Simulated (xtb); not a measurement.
xtb input:

```bash
xtb mol.xyz --gfn 2 --ohess tight --chrg 0 --uhf 1
```
mol.xyz:
```
17

C      2.52360104     0.09026959    -0.01125243
C      1.25387073    -0.49093668     0.41119697
C      0.06983543     0.22074172    -0.24243137
C     -1.26820809    -0.30146934     0.26652229
C     -2.47559882     0.35995509    -0.39472085
O     -3.71485874    -0.17165852     0.14450689
H      2.65390683    -0.00289155    -1.13820172
H      3.40646209    -0.45065721     0.48065802
H      2.59194225     1.17305888     0.20442823
H      1.16805450    -0.38022957     1.55503903
H      1.18980647    -1.55377317     0.20896697
H      0.14216347     0.09086129    -1.28411350
H      0.08811941     1.31441381    -0.00681373
H     -1.35089339    -0.26028344     1.40411436
H     -1.35908541    -1.41910140     0.05058939
H     -2.47121136     0.21022625    -1.46443034
H     -2.45150008     1.40868840    -0.15731713
```

Question: Predict the final energy.

Answer: -20.28808 Eh (GFN2-xTB).
